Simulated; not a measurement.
Results of a calculation; reference values are marked as such.
Species: Eu4+. Configuration: [Xe] 4f5.

Level of theory: scalar-relativistic Kohn-Sham, r2SCAN, spin-polarised, spherical densities, finite nucleus; open shells are filled with parallel spins first (spin-orbit coupling, left out, can overturn this in heavy ions); meta-GGA in the generalised Kohn-Sham scheme; Fermi nuclear charge, rms radius 5.1115 fm (a radial shooting solver on a logarithmic mesh with Libxc functionals).

Energy parts (eV):
| part | energy |
|---|---|
| total | -295015.60 |
| kinetic | 316052.12 |
| electron-nucleus | -716008.06 |
| Hartree | 111496.87 |
| exchange-correlation | -6556.53 |

Orbitals (lengths in bohr, moments of r in powers of bohr):
| orbital | occ. | eigenvalue (eV) | <1/r> |
|---|---|---|---|
| 1s up | 1 | -48488.60 | 70.21 |
| 1s down | 1 | -48488.60 | 70.21 |
| 2s up | 1 | -8027.967 | 16.29 |
| 2s down | 1 | -8027.980 | 16.29 |
| 2p up | 3 | -7154.956 | 15.23 |
| 2p down | 3 | -7154.956 | 15.23 |
| 3s up | 1 | -1818.433 | 5.977 |
| 3s down | 1 | -1815.945 | 5.983 |
| 3p up | 3 | -1545.314 | 5.619 |
| 3p down | 3 | -1542.822 | 5.625 |
| 3d up | 5 | -1179.857 | 5.323 |
| 3d down | 5 | -1177.913 | 5.329 |
| 4s up | 1 | -409.8255 | 2.510 |
| 4s down | 1 | -403.7989 | 2.510 |
| 4p up | 3 | -319.1536 | 2.313 |
| 4p down | 3 | -313.1022 | 2.312 |
| 4d up | 5 | -192.2443 | 2.043 |
| 4d down | 5 | -186.1628 | 2.040 |
| 4f up | 5 | -54.6777 | 1.557 |
| 4f down | 0 | -49.0400 | 1.528 |
| 5s up | 1 | -91.5838 | 1.012 |
| 5s down | 1 | -88.8191 | 0.9885 |
| 5p up | 3 | -67.6641 | 0.8829 |
| 5p down | 3 | -65.6627 | 0.8612 |

The highest occupied level is 4f up at -54.678 eV. The electron density at the nucleus is 6.055e+05 e/bohr^3 (large components only). Summed over all electrons, <r^2> = 32.39 bohr^2, which gives a Langevin (diamagnetic) susceptibility term of -25.7 x 10^-6 cm^3/mol.

Timing: the calculation behind this took 0.22 s on one thread (processor not recorded).
